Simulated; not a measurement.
Input (CCSD(T)/cc-pV(D+d)Z):
A basis named .json is the Basis Set Exchange file of that set.

Input:
```yaml
crystal:
  periodic: [false, false, false]
  atoms:
    - {symbol: C, position_ang: [-1.31183297, 0.06977156, -0.26422823]}
    - {symbol: C, position_ang: [-0.78293718, -1.22049009, -0.19980282]}
    - {symbol: C, position_ang: [0.57853985, -1.37473341, -0.00199234]}
    - {symbol: C, position_ang: [1.30399856, -0.05381982, -0.10481011]}
    - {symbol: S, position_ang: [0.00466937, 1.20671953, 0.27337774]}
    - {symbol: H, position_ang: [-2.30647965, 0.31653229, 0.09102080]}
    - {symbol: H, position_ang: [-1.44092867, -2.08246919, -0.30415000]}
    - {symbol: H, position_ang: [1.10950171, -2.29862096, -0.21041114]}
    - {symbol: H, position_ang: [2.13623777, 0.07858728, 0.59535225]}
    - {symbol: H, position_ang: [1.70034924, 0.15408847, -1.12085492]}
basis:
  gaussian:
    orbitals: cc-pV_D+d_Z.json
total_charge: -1
magnetization: {spin_polarized: false}
correlation: {method: ccsd_t, electrons: outside_noble_gas}
```

Output:

```
Functional definition: HF
integrals: 0.14 GiB planned
970 factors; integrals over basis functions are off by at most 1.1e-3 eV
mean field: 0.38 GiB planned
mean field evaluation 1: about -15013.5564 eV, gradient 2.4e1 eV
mean field evaluation 2: about -15013.7584 eV, gradient 2.4e1 eV
mean field evaluation 4: about -15015.9433 eV, gradient 3.5e0 eV
mean field evaluation 8: about -15015.9931 eV, gradient 3.2e-1 eV
mean field evaluation 16: about -15013.5569 eV, gradient 2.4e1 eV
mean field -15015.99399299 eV, -551.8276010362 hartree, gradient 1.9e-6 eV, S^2 0.000000; 0 other end points of the search recorded, 0 dependent functions left out
9 core orbitals not correlated
reference -15015.99399299 eV, -551.8276010362 hartree; 14, 14 occupied and 81, 81 virtual orbitals, 970 factors
second order -18.75421418 eV of doubles, -0.00000000 eV of singles
coupled cluster: 0.45 GiB planned
cycle   1  -19.26264567 eV  change   -5.1e-1 eV  update   1.1e-1
cycle   2  -19.81473015 eV  change   -5.5e-1 eV  update   3.3e-2
cycle   3  -19.94252578 eV  change   -1.3e-1 eV  update   1.8e-2
cycle   4  -19.93449331 eV  change    8.0e-3 eV  update   5.5e-3
cycle   5  -19.93459808 eV  change   -1.0e-4 eV  update   2.8e-3
cycle   6  -19.93432627 eV  change    2.7e-4 eV  update   9.6e-4
cycle   7  -19.93389066 eV  change    4.4e-4 eV  update   4.9e-4
cycle   8  -19.93396069 eV  change   -7.0e-5 eV  update   2.2e-4
cycle   9  -19.93399944 eV  change   -3.9e-5 eV  update   9.6e-5
cycle  10  -19.93395932 eV  change    4.0e-5 eV  update   3.5e-5
cycle  11  -19.93399328 eV  change   -3.4e-5 eV  update   1.8e-5
cycle  12  -19.93399629 eV  change   -3.0e-6 eV  update   8.0e-6
perturbative correction -0.81593730 eV, -0.0299851429 hartree
Total energy: -15036.74392659 eV, -552.5901470310 hartree
```

It need not be the lowest isomer of its formula. Whether it binds its extra electron was not tested at this geometry.
